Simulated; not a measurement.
Reactions of `[SiH3]OB(S)S`.

Gas-phase electronic energies from the program, PBE0-D4/def2-TZVP geometries. CCSD(T)/CBS adds triple-zeta CCSD(T) − MP2 to the extrapolated MP2 energy (def2 sets, frozen cores). This one scheme is used for every species. Double bonds are as drawn, so ΔE can hold a change between cis and trans. Functionals use def2-TZVPP. def2 core potentials past Kr. For Hf, I, In, Mg, Sn outer-core shells are correlated without core-valence functions, which leaves a few kJ/mol of doubt a bond. Scalar relativity is left out up to krypton. One conformer a species, not always the lowest.

```csv
reaction,PBE-D4 (kJ/mol),ωB97X-V (kJ/mol),PBE0-D4 (kJ/mol),CCSD/CBS(def2) (kJ/mol),CCSD(T)/CBS(def2) (kJ/mol)
`[SiH3]OB(S)S` + `[OH][In]([SH])[O][SiH3]` → `[SiH3][O][In]([SH])[O][SiH3]` + `OB(S)S`,-7,-13,-11,-13,-12
`[SiH3]OB(S)S` + `[OH][Mg][O][SiH3]` → `[SiH3][O][Mg][O][SiH3]` + `OB(S)S`,-31,-31,-32,-36,-35
`[SiH3]OB(S)S` + `[NH2][Hf]([Cl])([Cl])[Cl]` → `NB(S)S` + `[SiH3][O][Hf]([Cl])([Cl])[Cl]`,-73,-77,-74,-76,-76
`[SiH3]OB(S)S` + `CI` → `SBS` + `[SiH3]OCI`,177,191,187,197,194
`[SiH3]OB(S)S` + `C/N=C(/O)F` → `O/C(F)=N/[SiH3]` + `COB(S)S`,51,54,54,60,59
`[SiH3]OB(S)S` + `C[O][Zn][O][SiH3]` → `COB(S)S` + `[SiH3][O][Zn][O][SiH3]`,-29,-36,-33,-38,-37
`[SiH3]OB(S)S` + `FCC(F)Cl` → `F[C@@H]([SiH3])[C@@H](F)Cl` + `OB(S)S`,101,114,109,121,118
`[SiH3]OB(S)S` + `[OH][SnH2][Cl]` → `[SiH3][O][SnH2][Cl]` + `OB(S)S`,-11,-14,-13,-15,-15
`[SiH3]OB(S)S` + `B[SiH2]N` → `B[SiH2]N[SiH3]` + `OB(S)S`,29,34,30,36,35
`[SiH3]OB(S)S` + `CCSCC` → `CB(S)O[SiH3]` + `CCSCS`,71,72,73,71,72
```

Largest T1 diagnostic: 0.016, for `C[O][Zn][O][SiH3]`.

Wall-clock times of runs on species here (5 to 15 atoms): PBE-D4/def2-TZVPP single point (26 runs), 0.65 to 8.5 s each on 2 to 4 threads, plus one NVIDIA H100 GPU for 4 of the runs; PBE0-D4/def2-TZVP vibrational analysis (19 runs), 15 s to 3.5 min each on 2 to 4 threads, plus one NVIDIA H100 GPU for 3 of the runs. They ran on various AMD EPYC, Arm Neoverse and Intel Xeon processors (where recorded). Some hosts and some GPUs were shared, and the program was a development build.
